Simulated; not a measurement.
# Reading a saddle point

A first-order saddle point of SiHF4, doublet, PBE0-D4/def2-TZVP, with one imaginary mode of 1319i cm⁻¹:

F1  (-0.841, -0.818, 0.662)
Si2  (0.517, 0.135, -0.096)
F3  (0.127, -0.061, -1.611)
F4  (0.063, 1.581, 0.337)
F5  (2.100, 0.100, -0.016)
H6  (-1.966, -0.936, 0.724)
(Å)

Basis: def2-TZVPP and def2-QZVPP; cores frozen in the correlated methods; orbitals are unrestricted. Extrapolation: Hartree–Fock as exp(−7.88 √X), correlation as X^−2.97.

Task: Which contacts change along the imaginary mode, and what lies on either side? (Judge from chemistry; the calculation decides.)

Result: The calculation gives: The step is SiF₄ ([F][Si]([F])([F])[F]) + H → SiF₃ ([F][Si]([F])[F]) + HF, with the molecules in contact on both sides. Shortening one way: F1–H6; lengthening the same way: F1–Si2.
```
  pair  one side (Å)  saddle (Å)  other side (Å)
 F1–H6          3.41        1.13            0.92
F1–Si2          1.56        1.82            2.92
```

Task: Which side is lower, and how far does the saddle lie above each? (To be estimated.)

Result: The calculation gives: The side with F1–Si2 short is lower by 98.6 kJ/mol; the saddle lies 238.9 kJ/mol above it and 140.3 kJ/mol above the other (CCSD(T) at an estimated basis limit (MP2 extrapolated from triple and quadruple zeta, plus CCSD(T) − MP2 in triple zeta); electronic energies).

No T1 diagnostic of these runs exceeds 0.015. ⟨S²⟩ of the unrestricted Hartree–Fock references: 0.75 to 0.78 (a pure state has 0.75).

Radical steps of this kind take place in plasma deposition and etching.

Labels in which every atom is bracketed show which atoms are joined, not bond orders.

For scale, one of the runs: CCSD(T)/def2-TZVPP, 180 basis functions, launched by `dft run in.yaml --threads 8 --pin off --events-out ev --progress --plain --max-ram 19148MiB`. Hardware: 8 CPU threads of an Arm Neoverse V1, shared host. Wall time 110 s; peak host memory 5.2 GiB.
